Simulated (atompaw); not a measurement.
## PBE PAW (atompaw) dataset for thulium (Tm), scalar-relativistic all-electron reference.

Input for atompaw 4.2.0.5:

```
Tm 69
GGA-PBE scalarrelativistic loggrid 2001 logderivrange -6 5 276
6 6 5 4 0 0
6 1 0
5 2 1
4 3 12
0 0 0
c
c
c
c
v
v
c
c
c
v
v
c
c
v
c
2
3.00 2.55 2.10 2.00
n
n
y
0.55
n
modrrkj vanderbiltortho sinc
3 0 vpsmatchnc
1.55
3.00
2.25
2.05
3.00
3.00
PWSCFOUT
UPFDX 0.0125d0 UPFXMIN -7.d0 UPFZMESH 69.d0
END
```

Command:

```bash
atompaw < Tm.input > Tm.log
```

Resulting log (summary file):

```
[... start of the log left out ...]
   Valence                  :     -634.26676509969286

 PAW parameters:
       lmax =            2
         rc =    3.0126830550679071
        irc =         1519
   rc_shape =    2.5588229766991506
    rc_vloc =    2.1006459017628774
    rc_core =    2.0029475398213092
   Vloc: VPS match (norm-conservation) with l= 3;e=   0.0000E+00
   Projector type: modified RKKJ projectors + Vanderbilt ortho.
   Sinc^2 compensation charge shape zeroed at   2.5588E+00

 Number of basis functions     6
 No.   n  nodes  l      Energy         Cp coeff         Occ
  1    5    4    0   -0.4238073E+01  0.2196120E+00  0.2000000E+01
  2    6    5    0   -0.3301617E+00  0.4582139E+01  0.2000000E+01
  3    5    3    1   -0.2233431E+01 -0.7123888E+00  0.6000000E+01
  4    6    4    1   -0.9821025E-01 -0.8776056E+02  0.0000000E+00
  5    5    2    2   -0.1449950E+00  0.9939275E+02  0.1000000E+01
  6  999    3    2    0.5500000E+00  0.6236201E+00  0.0000000E+00

 Eigenvalues of overlap operator (in the basis of projectors):
    1       -1.69408151E+06
    2        1.16237226E-01
    3        5.13503886E-01
    4        2.91467526E+00
    5        7.00272910E+02
    6        9.68232609E+02

The overlap operator has at least one negative eigenvalue!
It might be not positive definite...
Program is stopping.
This probably means that your projectors are too similar
or that your PAW basis is incomplete.
Advice: try to change your input parameters (f.i. : reference energies).
```

The run stopped because the overlap operator built from these waves and projectors is not positive definite.

The run took about 21 s on one core of a shared server CPU.
